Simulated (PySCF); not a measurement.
# Identify the compound

The spectra below were simulated for a compound C₆H₁₁NSi₂.

1H NMR (400 MHz, computed): δ 7.80 (d, 2H), 7.47 (m, 2H), 7.47 (m, 1H), 4.84 (t, 2H), 4.55 (t, 2H), -0.48 (br s, 2H).

13C{1H} NMR (computed): δ 141.8 (CH), 135.0 (C), 134.8 (CH), 133.8 (CH).

No relativistic terms, one averaged value for each set of equivalent atoms, a single conformation, no solvent. Structure optimised with PBE0-D3(BJ)/def2-SVP; NMR shieldings at PBE0/pcSseg-1/GIAO; PySCF 2.14.

δ = σ(ref) − σ, references computed at the same level: 1H (31.27 ppm) and 13C (184.41 ppm) against TMS.

Question: Which of these isomers gave the spectra?
A. CC#CC#CCN([SiH3])[SiH3]
B. [SiH3]N([SiH3])c1ccccc1
C. [SiH3]N([SiH3])[C@@]12[C@@H]3[C@H]4[C@@H]3[C@@H]1[C@H]42
D. N#C[Si@@H](/C=C/[SiH3])C1CC1
E. N[SiH2][SiH2]c1ccccc1

Answer: E. 

1. Rings plus π bonds: 4 (1 ring in the answer).
2. 4 carbon signals for 6 carbons: some carbons are equivalent by symmetry or fast rotation.
3. Carbon types of the structure: 1 × C, 5 × CH, leaving 6 H on heteroatoms.
4. δC 141.8, 134.8, 133.8: aromatic CH.
5. δC 135.0: substituted aromatic carbon.
6. δH 7.80, 7.47, 7.47: hydrogen on an aromatic CH; it sits in the deshielding region of the aromatic ring current.
7. δH 4.55: hydrogen on a silicon bonded to C, Si.
8. δH -0.48: hydrogen on a nitrogen bonded to Si; exchangeable; this is the value without hydrogen bonding to other molecules.

The others: N#C[Si@@H](/C=C/[SiH3])C1CC1 would give 6 carbon signals, not 4; CC#CC#CCN([SiH3])[SiH3] would give 6 carbon signals, not 4; [SiH3]N([SiH3])[C@@]12[C@@H]3[C@H]4[C@@H]3[C@@H]1[C@H]42 would give 4 signals for carbon-bound and other non-exchanging H, not 5; [SiH3]N([SiH3])c1ccccc1 would give 4 signals for carbon-bound and other non-exchanging H, not 5.

OH and NH positions are those of a molecule without intermolecular hydrogen bonds; in solution they move with solvent, concentration and temperature, and exchange usually removes their couplings. Shifts are as computed. Against solution values, carbons near 30 ppm lie about +2 ppm off and those near 130 ppm about +5 ppm. Of 1211 compounds with measured shifts, 218 miss one by over three times the rms of a fit or turn the order of signals round; such compounds aren't used in these exercises. No couplings were computed; multiplicities are counted from neighbouring protons, with m where these are inequivalent, close in shift, in a saturated or five-membered ring or joined by F or P, and br s for small geminal =CH2 splittings.

Time and hardware: 5 timed runs behind this (PBE0/pcSseg-1 NMR shielding; inputs of 20 atoms) needed 25 to 56 s of wall time each (median 45 s), on one thread of AMD EPYC 9B45 or Arm Neoverse V1 (where recorded). Some hosts were shared with other jobs.
